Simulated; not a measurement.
Consider the redistribution: `PS[CH2][SnH3]` + `[OH][AlH][SiH3]` → `[SiH3][AlH][SnH3]` + `OCSP`.

Program: an electronic-structure code. Geometries: PBE0-D4/def2-TZVP. ΔE: electronic, gas phase. CCSD(T)/CBS adds triple-zeta CCSD(T) − MP2 to the extrapolated MP2 energy (def2 sets, frozen cores). Elements past krypton have def2 core potentials. For Sn outer-core shells are correlated without core-valence functions, which leaves a few kJ/mol of doubt a bond. Each species was taken in one conformer, which may not be the lowest.

`PS[CH2][SnH3]`:

Cartesian coordinates in Å:
```
P -1.356 -1.263 -1.251
S -1.633 -0.044 0.444
C 0.020 -0.151 1.185
Sn 1.512 0.961 0.096
H -1.869 -0.387 -2.244
H -2.567 -1.995 -1.147
H 0.310 -1.194 1.314
H -0.084 0.290 2.178
H 1.228 2.623 0.360
H 1.355 0.608 -1.565
H 3.085 0.550 0.631
```

`[OH][AlH][SiH3]`:

Cartesian coordinates in Å:
```
O -0.559 -0.311 2.090
Al -0.926 -0.031 0.455
Si 0.984 0.134 -1.067
H -1.228 -0.398 2.768
H -2.450 0.097 0.021
H 0.913 1.391 -1.867
H 0.973 -0.996 -2.041
H 2.292 0.114 -0.358
```

`[SiH3][AlH][SnH3]`:

Z-matrix (Å, degrees):
```
Si
Al 1 2.456
H 1 1.489 2 114.3
H 1 1.492 2 109.8 3 121.3
H 1 1.492 2 109.8 3 -121.4
Sn 2 2.662 1 119.8 3 -179.6
H 2 1.590 1 121.6 3 0.4
H 6 1.713 2 111.9 1 119.6
H 6 1.713 2 112.0 1 -121.3
H 6 1.712 2 113.4 1 -0.8
```

`OCSP`:

Z-matrix (Å, degrees):
```
C
S 1 1.829
O 1 1.387 2 115.4
H 1 1.091 2 104.6 3 -117.6
H 1 1.095 2 107.3 3 126.4
P 2 2.093 1 103.9 3 -69.3
H 3 0.962 1 108.6 2 67.3
H 6 1.425 2 100.3 1 51.7
H 6 1.424 2 99.3 1 -44.0
```

```
            species  HF/def2-SVP energy (Eh)
    `PS[CH2][SnH3]`               -993.25421
  `[OH][AlH][SiH3]`               -608.43490
`[SiH3][AlH][SnH3]`               -748.06606
             `OCSP`               -853.57164
```

Task: Work out ΔE.

Result: ΔE = (-748.06606) + (-853.57164) − (-993.25421) − (-608.43490) = 0.05141 Eh = +135.0 kJ/mol. CCSD(T)/CBS gives +158.9 kJ/mol.

Largest T1 diagnostic among the species: 0.014.

In def2-TZVPP, CCSD(T) changes the Hartree–Fock value by +9.5 kJ/mol (the triples alone add +0.5 kJ/mol) and MP2 changes it by +24.6 kJ/mol. From PBE to PBE0 (25 % exact exchange), in def2-TZVPP and without D4, ΔE moves by +3.9 kJ/mol. Leaving LDA and LC-ωPBE aside and taking each functional with its dispersion term where it has one, the values, not all of them listed here, spread over 23.3 kJ/mol, from PBE-D4 to B2PLYP.

Wall-clock times of runs on species here (8 to 11 atoms): LC-wPBE/def2-TZVPP single point (4 runs), 2.3 to 6 s each; PBE-D4/def2-TZVPP single point (4 runs), 2.3 to 6 s each; PBE0-D4/def2-TZVPP single point (4 runs), 3.9 to 7 s each; PBE0-D4/def2-TZVP relaxation (4 runs), 18 to 86 s each; CCSD(T)/def2-TZVPP single point (4 runs), 29 s to 3.7 min each; PBE0-D4/def2-TZVP vibrational analysis (4 runs), 72 s to 4.5 min each. They ran on 2 to 4 threads of various Arm Neoverse and Intel Xeon processors. The hosts were shared with other jobs. The program was a development build.
